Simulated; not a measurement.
Values are calculated unless marked as measured or tabulated.
Orbital eigenvalues (eV) of the neptunium ion Np2+, [Rn] 5f5, at several levels of relativity; Dirac values are averaged over j with weights 2j + 1. Spin-unpolarised spherical Kohn-Sham, BLYP, point nucleus unless stated (finite: rms radius 5.7436 fm), a radial shooting solver on a logarithmic mesh with Libxc functionals. A level marked "c x" has the speed of light scaled by that factor and shares open shells by 2j + 1; other Dirac levels either fill j = l - 1/2 first or share by 2j + 1.

shell  non-rel.  scalar-rel.  Dirac, low j first  Dirac, 2j+1 shares, finite nucleus  change of magnitude, last against first (%)
3p      -4239.2      -4610.2             -4675.5                             -4676.3                                       +10.31
3d      -3713.5      -3699.7             -3685.5                             -3686.5                                        -0.73
4s      -1150.2      -1464.4             -1457.6                             -1456.1                                       +26.59
4p      -1020.0      -1114.8             -1131.7                             -1132.4                                       +11.02
4d      -777.01      -769.41             -765.72                             -766.50                                        -1.35
4f      -440.04      -405.24             -402.47                             -403.22                                        -8.37
5s      -256.43      -334.59             -332.40                             -332.45                                       +29.65
5p      -205.82      -225.95             -229.73                             -230.33                                       +11.91
5d      -117.39      -113.45             -112.39                             -112.93                                        -3.80
6s      -46.009      -60.172             -59.619                             -59.777                                       +29.93
6p      -32.289      -34.778             -35.392                             -35.584                                       +10.21
5f      -19.010      -14.177             -13.740                             -14.054                                       -26.07

Time and hardware: 4 timed runs behind this took 0.13 to 0.23 s of wall time each, on one thread (processor not recorded).
